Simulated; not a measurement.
Reactions of `CC[SiH2][AlH2]`.

Computed with an electronic-structure code on PBE0-D4/def2-TZVP structures; ΔE is electronic, products minus reactants. CCSD(T)/CBS adds triple-zeta CCSD(T) − MP2 to the extrapolated MP2 energy (def2 sets, frozen cores). This one scheme is used for every species. Elements past krypton have def2 core potentials. For Te outer-core shells are correlated without core-valence functions, which leaves a few kJ/mol of doubt a bond. One conformer a species, not always the lowest.

(1) Order these by ΔE at CCSD(T)/CBS, lowest first. (Best estimate.)
A. `CC[SiH2][AlH2]` + `N[SiH2]N[SiH2]O` → `O[SiH2]N[SiH2][AlH2]` + `CC[SiH2]N`
B. `CC[SiH2][AlH2]` + tert-butanol → `CC(C)(C)[O][AlH2]` + `CC[SiH3]`
C. `CC[SiH2][AlH2]` → `[AlH2][SiH3]` + ethylene
D. `CC[SiH2][AlH2]` + `C=C(N)Cl` → `CC[SiH3]` + `N/C(Cl)=[CH]/[AlH2]`
E. `CC[SiH2][AlH2]` + H₂O → `CC[SiH2]O` + `[AlH3]`
F. `CC[SiH2][AlH2]` + `NCF` → `NC[SiH2][AlH2]` + `CCF`
G. `CC[SiH2][AlH2]` + H₂Te → `CC[SiH2][TeH]` + `[AlH3]`

Largest T1 diagnostic: 0.012, for `[AlH2][SiH3]`.

## Answers

(1) B (-140.1 kJ/mol), E (-86.3 kJ/mol), G (-67.7 kJ/mol), D (-31.0 kJ/mol), A (+23.7 kJ/mol), F (+40.5 kJ/mol), C (+131.7 kJ/mol).

Wall-clock times of runs on species here: PBE0-D4/def2-TZVP vibrational analysis (11 runs), 0.8 s to 2.2 min each. They ran on 2 to 4 threads of various AMD EPYC, Arm Neoverse and Intel Xeon processors (where recorded). Some shared hosts; development build.
